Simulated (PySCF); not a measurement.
Relatives of alpha-methylstyrene: gas-phase deprotonation enthalpies (298 K, kJ/mol) at the best site tried

Level of theory: ωB97X-D3(BJ)/ma-def2-SVP single points in PySCF, grid level 2; every species was optimised with PBE0-D3(BJ)/ma-def2-SVP. The prefix ma- adds one diffuse s and one diffuse p function on all atoms but H. ωB97X-D3(BJ) is ωB97X-V with D3(BJ) in place of VV10. Enthalpies at 298.15 K use unscaled GFN2-xTB harmonic frequencies. These were taken at the GFN2-xTB minima.

Starting point: alpha-methylstyrene, `C=C(C)c1ccccc1` (C9H10), 1614 (`C=C([CH2-])c1ccccc1`).

```csv
molecule,value,change,site or products
"2-phenylmalononitrile, N#CC(C#N)c1ccccc1 (C9H6N2)",1336,-278,N#C[C-](C#N)c1ccccc1
"3-hydroxybenzoic acid, O=C(O)c1cccc(O)c1 (C7H6O3)",1417,-197,O=C([O-])c1cccc(O)c1
```

Gas phase, one low conformer a species, no spin-orbit coupling; the best conformer of a species may have been missed, which can turn small differences round.

Problem. How does the value change on going from the starting point to `CC(=O)c1ccc(N)cc1` (C8H9NO)?

Solution. It falls by 124 to 1490 (`CC(=O)c1ccc([NH-])cc1`).

Time and hardware: 4 timed runs behind this (inputs of 16 to 19 atoms) needed 5.9 to 19 min of wall time each, on one thread of various AMD EPYC and Arm Neoverse processors. The hosts were shared with other jobs.
